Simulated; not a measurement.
The numbers below are computed, except where a source is named.
Minus the highest occupied eigenvalue as an estimate of the ionisation energy, Ca to Ca19+. The LB94 potential has the -1/r tail that LDA and GGA lack but no energy functional. Code: a radial shooting solver on a logarithmic mesh with Libxc functionals. Model: Dirac Kohn-Sham, LB94 model potential, spin-unpolarised, spherical densities, finite nucleus; open shells fill j = l - 1/2 first; Fermi nuclear charge, rms radius 3.4776 fm.

species,configuration,HOMO,-e(HOMO) (eV),<r> (bohr),"IE, NIST (eV)",kind
Ca,[Ar] 4s2,4s1/2,6.555,3.75,6.113,exp.
Ca+,[Ar] 4s1,4s1/2,12.808,3.33,11.872,exp.
Ca2+,[Ar],3p3/2,50.233,1.26,50.913,exp.
Ca3+,[Ne] 3s2 3p5,3p3/2,67.219,1.21,67.273,semi-emp.
Ca4+,[Ne] 3s2 3p4,3p3/2,85.372,1.16,84.3,semi-emp.
Ca5+,[Ne] 3s2 3p3,3p3/2,104.63,1.12,108.8,semi-emp.
Ca6+,[Ne] 3s2 3p2,3p1/2,125.51,1.08,127.2,semi-emp.
Ca7+,[Ne] 3s2 3p1,3p1/2,146.93,1.04,147.2,exp.
Ca8+,[Ne] 3s2,3s1/2,189.87,0.992,188.5,semi-emp.
Ca9+,[Ne] 3s1,3s1/2,213.44,0.964,211.28,semi-emp.
Ca10+,[Ne],2p3/2,582.46,0.322,591.6,semi-emp.
Ca11+,[He] 2s2 2p5,2p3/2,651.86,0.313,658,semi-emp.
Ca12+,[He] 2s2 2p4,2p3/2,724.00,0.305,729,semi-emp.
Ca13+,[He] 2s2 2p3,2p3/2,798.79,0.297,817,semi-emp.
Ca14+,[He] 2s2 2p2,2p1/2,880.99,0.288,894.0,semi-emp.
Ca15+,[He] 2s2 2p1,2p1/2,960.98,0.281,973.7,semi-emp.
Ca16+,[He] 2s2,2s1/2,1079.5,0.323,1086.8,semi-emp.
Ca17+,[He] 2s1,2s1/2,1150.2,0.317,1157.7,theory
Ca18+,[He],1s1/2,5090.3,0.0761,5128.9,theory
Ca19+,1s1,1s1/2,5386.0,0.0748,5469.9,theory

Reference values: NIST Atomic Spectra Database (exp. = measured, semi-emp. = semi-empirical, theory = theoretical value adopted there). Spin polarisation and multiplet splitting are left out.

Beside tabulated values, note that spin-unpolarised runs miss the spin-polarisation part of the exchange energy of open shells.

Time and hardware: 20 timed runs behind this took 0.01 to 2.9 s of wall time each (median 0.04 s), on one thread (processor not recorded).
